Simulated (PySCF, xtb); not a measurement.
Ga(F)2(OH)(SH2) (F2GaH3OS), SMILES S.[OH][Ga]([F])[F] (of its parts, which are bonded in the computed structure), neutral, multiplicity 1.

GFN2-xTB (xtb) at its own geometry gives an orbital gap of 5.44 eV and a dipole moment of 5.24 D.

Geometry: PBE0-D3(BJ)/def2-SVP. The structure was generated by enumeration; whether it is a known compound was not checked. One conformer was computed; it need not be the lowest.

Problem. What does PBE0/def2-TZVP run with PySCF give? (Estimate from the structure and the level; the computed values follow.)

Solution. gap 8.03 eV (levels -8.85 and -0.82 eV), dipole 3.91 D.
